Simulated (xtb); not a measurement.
xtb input (GFN2-xTB):

```bash
xtb mol.xyz --gfn 2 --sp --chrg 0 --uhf 1
```
mol.xyz:
```
2

Sn    -0.00000000    -0.00000000    -1.41351307
I      0.00000000     0.00000000     1.33350289
```

End of the output:

```
         :::::::::::::::::::::::::::::::::::::::::::::::::::::
         ::                     SUMMARY                     ::
         :::::::::::::::::::::::::::::::::::::::::::::::::::::
         :: total energy              -5.957154513449 Eh    ::
         :: gradient norm              0.010672277914 Eh/a0 ::
         :: HOMO-LUMO gap              0.000000000001 eV    ::
         ::.................................................::
         :: SCC energy                -5.960014680799 Eh    ::
         :: -> isotropic ES            0.001297048400 Eh    ::
         :: -> anisotropic ES          0.001077995354 Eh    ::
         :: -> anisotropic XC         -0.006230338675 Eh    ::
         :: -> dispersion             -0.001266835844 Eh    ::
         :: repulsion energy           0.002860167350 Eh    ::
         :: add. restraining           0.000000000000 Eh    ::
         :: total charge              -0.000000000000 e     ::
         :::::::::::::::::::::::::::::::::::::::::::::::::::::

           -------------------------------------------------
          |                Property Printout                |
           -------------------------------------------------

    * Orbital Energies and Occupations

         #    Occupation            Energy/Eh            Energy/eV
      -------------------------------------------------------------
         1        2.0000           -0.7941529             -21.6100
         2        2.0000           -0.7165349             -19.4979
         3        2.0000           -0.4251958             -11.5702
         4        2.0000           -0.4087533             -11.1227
         5        2.0000           -0.4087533             -11.1227
         6        0.5000           -0.2788473              -7.5878 (HOMO)
         7        0.5000           -0.2788473              -7.5878 (LUMO)
Note: The following floating-point exceptions are signalling: IEEE_UNDERFLOW_FLAG IEEE_DENORMAL
normal termination of xtb
         8                         -0.1939893              -5.2787
         9                         -0.1227159              -3.3393
        10                         -0.1227159              -3.3393
        11                         -0.0650635              -1.7705
        12                         -0.0650635              -1.7705
        13                          0.0540581               1.4710
        14                          0.0540581               1.4710
        15                          0.0834847               2.2717
        16                          0.1348965               3.6707
        17                          0.1348965               3.6707
        18                          0.5852260              15.9248
      -------------------------------------------------------------
                  HL-Gap            0.0000000 Eh            0.0000 eV
             Fermi-level           -0.3113238 Eh           -8.4716 eV

     #   Z          covCN         q      C6AA      α(0)
     1  50 Sn       0.867     0.193   510.249    49.595
     2  53 I        0.867    -0.193   386.179    33.924

 Mol. C6AA /au·bohr⁶  :       1766.261409
 Mol. C8AA /au·bohr⁸  :     192905.530156
 Mol. α(0) /au        :         83.519420

Wiberg/Mayer (AO) data.
largest (>0.10) Wiberg bond orders for each atom

 ---------------------------------------------------------------------------
     #   Z sym  total        # sym  WBO       # sym  WBO       # sym  WBO
 ---------------------------------------------------------------------------
     1  50 Sn   1.317 --     2 I    1.317
     2  53 I    1.317 --     1 Sn   1.317
 ---------------------------------------------------------------------------

Topologies differ in total number of bonds
Writing topology from bond orders to xtbtopo.mol

molecular dipole:
                 x           y           z       tot (Debye)
 q only:        0.000       0.000      -1.001
   full:        0.000       0.000      -2.714       6.898
molecular quadrupole (traceless):
                xx          xy          yy          xz          yz          zz
 q only:       -0.076       0.000      -0.076       0.000       0.000       0.151
  q+dip:        0.395       0.000       0.395      -0.000       0.000      -0.791
   full:        1.738       0.000       1.738       0.000       0.000      -3.475

           -------------------------------------------------
          | TOTAL ENERGY               -5.957154513449 Eh   |
          | GRADIENT NORM               0.010672277914 Eh/α |
          | HOMO-LUMO GAP               0.000000000001 eV   |
           -------------------------------------------------

------------------------------------------------------------------------
------------------------------------------------------------------------
 total:
 SCF:
```
